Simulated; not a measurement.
Results at the PBE0-D4/def2-TZVP geometry: size of the dipole moment (ωB97M-V/def2-TZVPP) 0.93 D; LUMO energy (B3LYP/def2-TZVPP) -0.66 eV; HOMO energy (ωB97M-V/def2-TZVPP) -8.00 eV.

Each molecule was computed in one conformer, which needn't be the lowest.

(1) Which molecule gave them?
A. `[SiH2]1[SiH2][Se]1`
B. `N=C=CN`
C. `[CH3][SnH]([AlH2])[SiH3]`
D. `[CH3][Ge]([NH2])([OH])[Cl]`

Answers

(1) B. The others give `[CH3][Ge]([NH2])([OH])[Cl]`: 1.24, -0.08, -10.21; `[SiH2]1[SiH2][Se]1`: 1.56, -0.72, -9.15; `[CH3][SnH]([AlH2])[SiH3]`: 0.82, -2.36, -8.90.

B3LYP here is the variant with VWN-RPA as its local correlation; programs differ in this.

Wall-clock times of runs on species here: PBE0-D4/def2-TZVP vibrational analysis (3 runs), 73 s to 3.9 min each. They ran on 2 to 4 threads of Arm Neoverse V1 or Arm Neoverse V2 (where recorded). Some shared hosts; development build.
